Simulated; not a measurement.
`NC[SiH]([SiH3])S` + arsine → `[SiH3][SiH](S)[AsH2]` + CH₃NH₂  (ligand exchange at the Si–C bond)

Isolated molecules relaxed with PBE0-D4/def2-TZVP; ΔE leaves out vibrations. CCSD(T)/CBS adds triple-zeta CCSD(T) − MP2 to the extrapolated MP2 energy (def2 sets, frozen cores). DFT in def2-TZVPP. For As outer-core shells are correlated without core-valence functions, which leaves a few kJ/mol of doubt a bond. Scalar relativity is left out up to krypton. One conformer a species, not always the lowest.

`NC[SiH]([SiH3])S`:

Cartesian coordinates in Å:
```
N -1.712 1.717 -0.473
C -0.614 0.853 -0.871
Si -0.377 -0.518 0.399
Si 1.504 -1.827 -0.074
S -0.166 0.324 2.371
H -1.552 2.094 0.453
H -1.820 2.498 -1.109
H -0.862 0.359 -1.818
H 0.351 1.362 -1.029
H -1.609 -1.342 0.507
H 2.730 -1.001 0.110
H 1.570 -2.988 0.852
H 1.485 -2.328 -1.476
H 1.074 0.797 2.158
```

`[AsH3]`:

Cartesian coordinates in Å:
```
As 0.497 0.281 0.279
H -0.223 -0.929 0.854
H -0.817 0.987 -0.022
H 0.543 -0.339 -1.110
```

`[SiH3][SiH](S)[AsH2]`:

Cartesian coordinates in Å:
```
Si -1.033 -0.177 1.433
Si 0.209 -0.574 -0.504
S 2.087 -1.388 0.136
As 0.597 1.389 -1.770
H -2.357 0.372 1.036
H -1.238 -1.417 2.228
H -0.321 0.828 2.267
H -0.501 -1.529 -1.401
H 2.618 -1.461 -1.097
H 0.828 2.226 -0.520
H -0.888 1.731 -1.809
```

CH₃NH₂:

Cartesian coordinates in Å:
```
C 0.485 0.249 -0.158
N -0.753 -0.162 0.481
H 0.782 -0.344 -1.035
H 1.301 0.202 0.568
H 0.401 1.292 -0.474
H -0.692 -1.123 0.791
H -1.524 -0.115 -0.172
```

```csv
species,r2SCAN-D4 energy (Eh)
`NC[SiH]([SiH3])S`,-1075.40733
`[AsH3]`,-2237.65024
`[SiH3][SiH](S)[AsH2]`,-3217.23826
CH₃NH₂,-95.83595
```

(1) Work out ΔE.

Largest T1 diagnostic among the species: 0.012.

Answers

(1) ΔE = (-3217.23826) + (-95.83595) − (-1075.40733) − (-2237.65024) = -0.01664 Eh = -43.7 kJ/mol. CCSD(T)/CBS gives -44.1 kJ/mol.

Wall times of runs on species here (4 to 14 atoms): PBE0-D4/def2-TZVPP single point (4 runs), 0.35 to 3.8 s each on 2 to 4 threads, plus one NVIDIA H100 GPU for one of the runs; PBE0-D4/def2-TZVP relaxation (4 runs), 1.4 to 36 s each on 2 to 4 threads, plus one NVIDIA H100 GPU for one of the runs. They ran on AMD EPYC 7R13 or Intel Xeon at 2.6 GHz (where recorded). Some hosts and some GPUs were shared with other jobs. The program was a development build.
